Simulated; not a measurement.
Total energies of H2Se2 from the program at PBE-D4/def2-TZVP, gas phase (1 Eh = 27.2114 eV = 2625.5 kJ/mol). The reference geometry is relaxed at r2SCAN-D4/def2-TZVP.

```xyz
4

Se    0.0447   -0.8226   -0.9739
Se    0.8830    0.3908    0.8335
H    -0.6818    0.2925   -1.6060
H    -0.2459    0.1394    1.7464
```

```csv
state,geometry,energy (Eh)
charge 0 singlet,reference,-4803.59871
charge 1 doublet,reference,-4803.26132
free Se atom (triplet),–,-2401.12489
free H atom (doublet),–,-0.49962
```

Task: Work out the vertical ionisation energy to the doublet.

Result: E(charge 1 doublet) − E(charge 0 singlet) = -4803.26132 − (-4803.59871) = 0.33739 Eh = 9.18 eV. For comparison, −ε of the highest occupied level is 6.02 eV at this level, 3.16 eV less.

Task: What is the binding energy per atom against free atoms?

Result: Atoms: 2 × (-2401.12489) + 2 × (-0.49962) = -4803.24902 Eh. Binding: -4803.24902 − (-4803.59871) = 0.34969 Eh = 9.52 eV, or 2.38 eV for each of 4 atoms (no zero-point energy, no counterpoise term).

At PBE-D4/def2-TZVP the gap within one spin of the charge 1 doublet nearly closes, so an electron or hole may be smeared out by delocalisation error.

Time and hardware: of two timed runs behind this (PBE-D4/def2-TZVP single point; inputs of 4 atoms), the shorter needed 1.4 s of wall time and the longer 2.9 s, on 4 threads of Intel Xeon at 2.5 GHz. Launch command: `dft run in.yaml --threads 4 --pin off --events-out ev --progress --plain --max-ram 3916MiB`. The hosts were shared with other jobs. The program was a development build.
